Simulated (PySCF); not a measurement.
## 17O chemical shifts

No solvent, averaged over atoms made equivalent by symmetry, fast rotation or ring inversion, single conformer, non-relativistic Hamiltonian. Structure optimised with GFN2-xTB; PBE0/pcSseg-1 with gauge-including orbitals; PySCF.

Shieldings were converted by a linear fit to measured shifts: 17O (scatter 10.7 ppm rms, 12.2 ppm with the 3 outliers that the fit left out vs liquid water, solution or neat liquid). A few per cent of atoms miss by over 2 rms, more outside the fitted compound classes.

**Question.** Give the 17O shifts of `O=C(O)C1=C[C@H]1[SiH2]CCF`, `C=C(C)/C(=C/O[SiH3])[C@@H](C)Cl`.

**Answer.** 
```tsv
compound	environment	δ (ppm)
[O:1]=[C:2]([OH:3])[C:4]1=[CH:5][C@H:6]1[SiH2:7][CH2:8][CH2:9][F:10]	O1: carbonyl oxygen	396.4
[O:1]=[C:2]([OH:3])[C:4]1=[CH:5][C@H:6]1[SiH2:7][CH2:8][CH2:9][F:10]	O3: acid hydroxyl oxygen	160.4
C=C(C)/C(=C/O[SiH3])[C@@H](C)Cl	oxygen bonded to C, Si	45.8
```

**Question.** Order these by 17O shift, lowest first.
A. N[SiH](N)Cc1ccco1
B. CC(C)=C(C=O)CC[SiH2]Cl
C. [H]/N=C\[C@@H](NC=O)[C@@H]1C[SiH2]1
D. C=CC[C@@H]1C[C@@]1(Cl)CO[SiH3]
E. CO/C(C#N)=C/[Si@@H](C)N

**Answer.** D (-26.5 ppm, oxygen bonded to C, Si), E (62.2 ppm, ether oxygen), A (236.6 ppm, aromatic ring oxygen), C (333.3 ppm, amide-type carbonyl oxygen), B (584.8 ppm, aldehyde oxygen).

In solution the two oxygens of a carboxylic acid give one averaged line by proton exchange, and hydrogen bonding shields acid and N–H amide carbonyl oxygens by tens of ppm; neither is in these numbers.

Time and hardware: 7 timed runs behind this (PBE0/pcSseg-1 NMR shielding; inputs of 19 to 23 atoms) took 62 s to 2 min of wall time each (median 85 s), on one thread of Arm Neoverse N1 or Arm Neoverse V1. The hosts were shared, so the times are rough.
